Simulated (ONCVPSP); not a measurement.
Logarithmic derivatives: Lr (Z = 103), ONCV

Lr, optimised norm-conserving Vanderbilt (ONCV), made with ONCVPSP 4.0.1 (PBEsol, fully relativistic). Core [Rn], reference 5f14 7s2 7p1. Waves: 7s: rc 2.65 bohr, ncon 5, nbas 8, qcut 2.8 1/bohr, 2 projectors, debl 1.9 Ha; 7p: rc 3.50 bohr, ncon 3, nbas 8, qcut 2.1 1/bohr, 2 projectors, debl 2.3 Ha; d scattering state at 0.06 Ha: rc 3.35 bohr, ncon 3, nbas 8, qcut 3.2 1/bohr, 2 projectors, debl 3.2 Ha; 5f: rc 1.35 bohr, ncon 4, nbas 9, qcut 13.5 1/bohr, 2 projectors, debl 1.1 Ha. Local part: polynomial inside 0.90 bohr (lpopt 1, dvloc0 2.5 Ha). Core correction: Teter function, fcfact 1.5, rcfact 1.2.

Open shells are filled in proportion to 2j + 1.

In the d channel the program set the typed energies aside and used -0.097, 3.103 Ha (j = l + 1/2; the other j can differ).

The phase is arctan(r·R′/R) of the radial function R(r), unwrapped; energies in Ha, scanned from -2 to 5 Ha. A pole is an energy at which the radial function vanishes at the test radius. The pseudo phase is shifted by a multiple of π to meet the all-electron one at the reference energy, and phase errors are pseudo minus all-electron; the curves can meet again beyond the range given. Levels narrower than the energy grid can be missing from the lists of poles.

```json
{"channel": "s", "radius (bohr)": "2.69", "reference energy (Ha)": "-0.24", "poles, all-electron": "1.17", "poles, pseudo": "1.17", "unbroken range about the reference energy with phases within 0.05 rad": "below 3.1", "phase error 1 Ha above the reference energy (rad)": "-0.000"}
{"channel": "p3/2", "radius (bohr)": "3.55", "reference energy (Ha)": "-0.06", "poles, all-electron": "-1.02, 0.93, 3.66", "poles, pseudo": "0.78, 1.43, 3.47", "unbroken range about the reference energy with phases within 0.05 rad": "-0.8 to 0.8", "phase error 1 Ha above the reference energy (rad)": "-0.064"}
{"channel": "p1/2", "radius (bohr)": "3.55", "reference energy (Ha)": "-0.10", "poles, all-electron": "-1.72, 0.56, 3.06", "poles, pseudo": "0.53, 3.16", "unbroken range about the reference energy with phases within 0.05 rad": "-1.7 to 1.0", "phase error 1 Ha above the reference energy (rad)": "-0.029"}
{"channel": "d5/2", "radius (bohr)": "3.40", "reference energy (Ha)": "-0.10", "poles, all-electron": "0.13, 2.12", "poles, pseudo": "0.14, 2.24", "unbroken range about the reference energy with phases within 0.05 rad": "below 0.4", "phase error 1 Ha above the reference energy (rad)": "+0.818"}
{"channel": "d3/2", "radius (bohr)": "3.40", "reference energy (Ha)": "-0.10", "poles, all-electron": "0.06, 2.01", "poles, pseudo": "0.07, 2.18", "unbroken range about the reference energy with phases within 0.05 rad": "below 0.4", "phase error 1 Ha above the reference energy (rad)": "+0.693"}
{"channel": "f7/2", "radius (bohr)": "1.37", "reference energy (Ha)": "-0.47", "poles, all-electron": "0.55", "poles, pseudo": "0.55", "unbroken range about the reference energy with phases within 0.05 rad": "the whole range", "phase error 1 Ha above the reference energy (rad)": "-0.000"}
{"channel": "f5/2", "radius (bohr)": "1.37", "reference energy (Ha)": "-0.57", "poles, all-electron": "0.37", "poles, pseudo": "0.37", "unbroken range about the reference energy with phases within 0.05 rad": "the whole range", "phase error 1 Ha above the reference energy (rad)": "-0.000"}
```

Note: ghosts flagged at negative energy: s at -117.6 eV, s at -68.8 eV, p3/2 at -229.6 eV, p1/2 at -205.1 eV; GHOST(+) flagged for d5/2 at 10.6 eV, d3/2 at 25.2 eV, p1/2 at 54.8 eV. A true bound ghost makes a file unfit for plane-wave use.

Phases in the f5/2 channel:

```csv
E (Ha),all-electron,pseudo
-1.98,0.717,0.717
-1.80,0.564,0.564
-1.62,0.349,0.349
-1.44,0.056,0.056
-1.26,-0.294,-0.295
-1.08,-0.633,-0.633
-0.90,-0.902,-0.902
-0.72,-1.096,-1.096
-0.54,-1.235,-1.235
-0.36,-1.337,-1.337
-0.18,-1.414,-1.414
0.00,-1.476,-1.476
0.18,-1.526,-1.526
0.36,-1.568,-1.568
0.54,-1.605,-1.605
0.72,-1.637,-1.637
0.90,-1.667,-1.667
1.08,-1.696,-1.696
1.26,-1.722,-1.722
1.44,-1.749,-1.749
1.62,-1.775,-1.775
1.80,-1.801,-1.801
1.98,-1.829,-1.829
2.16,-1.857,-1.857
2.34,-1.888,-1.888
2.52,-1.921,-1.921
2.70,-1.958,-1.958
2.88,-1.999,-1.999
3.06,-2.046,-2.046
3.24,-2.099,-2.099
3.42,-2.162,-2.162
3.60,-2.236,-2.236
3.78,-2.325,-2.324
3.96,-2.432,-2.431
4.14,-2.562,-2.560
4.32,-2.717,-2.715
4.50,-2.897,-2.893
4.68,-3.094,-3.091
4.86,-3.297,-3.293
```

The ONCVPSP run behind this took 13 s on one thread (processor not recorded).
